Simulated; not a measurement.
Problem. Ac2+, configuration [Rn] 7s1. All-electron calculation, scalar-relativistic Kohn-Sham, exchange-only LDA, spin-polarised, spherical densities, point nucleus; open shells are filled with parallel spins first (spin-orbit coupling, left out, can overturn this in heavy ions). Program: a radial shooting solver on a logarithmic mesh with Libxc functionals. Some entries of the table are withheld. Estimate them.

orbital,occ.,eigenvalue (hartree),r(max) (bohr),<1/r> (bohr^-1)
1s up,1,-3934.197,0.008610,115.9
1s down,1,-3934.197,0.008610,115.9
2s up,1,-726.6791,0.05079,27.29
2s down,1,-726.6790,0.05079,27.29
2p up,3,-610.2464,0.04304,23.15
2p down,3,-610.2462,0.04304,23.15
3s up,1,-181.5296,0.1436,10.08
3s down,1,-181.5294,0.1436,10.08
3p up,3,-148.9434,0.1455,8.904
3p down,3,-148.9433,0.1455,8.904
3d up,5,-119.2545,0.1187,8.295
3d down,5,-119.2543,0.1187,8.295
4s up,1,-45.40983,0.3204,4.384
4s down,1,-45.40955,0.3204,4.384
4p up,3,-34.75553,0.3411,3.882
4p down,3,-34.75521,0.3411,3.882
4d up,5,-23.56278,0.3447,3.505
4d down,5,-23.56243,0.3447,3.505
4f up,7,-11.51202,0.3016,3.153
4f down,7,-11.51166,0.3016,3.153
5s up,1,-10.11611,0.6733,1.948
5s down,1,-10.11541,0.6733,1.948
5p up,3,-6.89188,0.7484,1.681
5p down,3,-6.89096,0.7484,1.681
5d up,5,-3.40531,0.8577,1.371
5d down,5,-3.40395,0.8576,1.372
6s up,1,-1.96175,1.458,0.8224
6s down,1,-1.95845,1.458,0.8238
6p up,3,-1.20121,(1),0.6578
6p down,3,-1.19257,(2),0.6635
7s up,1,-0.53409,3.438,0.3377
7s down,0,-0.47886,3.355,0.3457

Solution. 
(1) 6p up r(max) (bohr): 1.744
(2) 6p down r(max) (bohr): 1.740

Run time: the run behind this took 0.36 s of wall time on one thread (processor not recorded).
